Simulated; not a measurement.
Reactions of CH8GeSSi, SMILES `S[SiH2][CH2][GeH3]`.

Computed with an electronic-structure code on PBE0-D4/def2-TZVP structures; ΔE is electronic, products minus reactants. CCSD(T)/CBS adds triple-zeta CCSD(T) − MP2 to the extrapolated MP2 energy (def2 sets, frozen cores). This one scheme is used for every species. def2 core potentials past Kr. For Ge, Se, Sn, Zr outer-core shells are correlated without core-valence functions, which leaves a few kJ/mol of doubt a bond. Scalar relativity is left out up to krypton. Each species was taken in one conformer, which may not be the lowest.

(1) Order these by ΔE at CCSD(T)/CBS, lowest first. (Estimate.)
A. `S[SiH2][CH2][GeH3]` + `C[O][AlH2]` → `C[O][AlH][SiH2]S` + `[CH3][GeH3]`
B. `S[SiH2][CH2][GeH3]` + `[OH][Zr]([F])([Cl])[Cl]` → `O[SiH2][CH2][GeH3]` + `[F][Zr]([SH])([Cl])[Cl]`
C. `S[SiH2][CH2][GeH3]` → `CS[SiH2][GeH3]`
D. `S[SiH2][CH2][GeH3]` + `[CH3][SnH2][SeH]` → `C[SiH2][CH2][GeH3]` + `[SH][SnH2][SeH]`
E. `S[SiH2][CH2][GeH3]` + HCl → `S[SiH2]Cl` + `[CH3][GeH3]`
F. `S[SiH2][CH2][GeH3]` → `[SiH3][GeH2][CH2]S`
G. `S[SiH2][CH2][GeH3]` + `C#CF` → `C#[C][GeH3]` + `FC[SiH2]S`
H. `S[SiH2][CH2][GeH3]` + H–F → `FC[SiH2]S` + GeH₄

Largest T1 diagnostic: 0.017, for `[F][Zr]([SH])([Cl])[Cl]`.

## Answers

(1) E (-88.9 kJ/mol), G (-49.4 kJ/mol), D (-12.7 kJ/mol), A (+0.7 kJ/mol), B (+14.7 kJ/mol), C (+33.6 kJ/mol), F (+103.4 kJ/mol), H (+115.4 kJ/mol).

Wall-clock times of runs on species here (2 to 14 atoms): PBE0-D4/def2-TZVP relaxation (19 runs), 0.65 s to 2.6 min each on 2 to 4 threads, plus one NVIDIA H100 GPU for one of the runs; PBE0-D4/def2-TZVP vibrational analysis (17 runs), 1.2 s to 4.1 min each on 2 to 4 threads. They ran on various AMD EPYC, Arm Neoverse and Intel Xeon processors (where recorded). Some hosts and some GPUs were shared, so the times are rough. The program was a development build.
